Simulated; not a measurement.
Final energies of [bromine monochloride]+ in kcal/mol relative to the state "doublet", each level at its own relaxed geometry (unnamed code in def2-TZVP; the program runs unrestricted). These are local relaxations, not a global search.

The multiplicity alone is fixed; the levels may sit in different spatial states of the open shells.

The structure taken as zero, at PBE0/def2-TZVP:

```xyz
2

Cl     1.0197     0.0202    -0.0119
Br    -1.0197    -0.0202     0.0119
```
Charge +1, spin multiplicity 2.

```tsv
state	ends at PBE0 as	PBE	r2SCAN	B3LYP (VWN5)	PBE0
quartet	bonds of the start (C∞v)	37.4	37.9	40.2	___
doublet	bonds of the start (C∞v)	0.0	0.0	0.0	0.0
```

Estimate the withheld PBE0 energies.


- quartet, PBE0: 44.5
